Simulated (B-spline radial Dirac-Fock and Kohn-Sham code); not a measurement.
Z = 89 (actinium), transition energy 407 keV. The computed values come from a radial B-spline solver: a Dirac-Hartree-Slater potential of the neutral atom with a Latter tail (no hole, which puts coefficients of high multipoles low close above an edge), finite nucleus with surface currents. Subshells that would emit electrons below 1 keV are left out.

Question: A pure transition shows α(K) = 0.250, L1/L2 = 0.207 and L1/L3 = 0.987. What is its multipolarity?
A. E1
B. E2
C. E3
D. M3
E. M1
F. E4
G. M2
H. M4

Answer: F. For comparison, α(K), L1/L2, L1/L3 are E1 0.0151, 4.96, 7.92; E2 0.0390, 0.602, 1.75; E3 0.100, 0.285, 1.17; M1 0.272, 8.36, 179; M2 0.751, 6.26, 19.1; M3 1.68, 4.51, 4.30; M4 3.73, 3.49, 1.82.
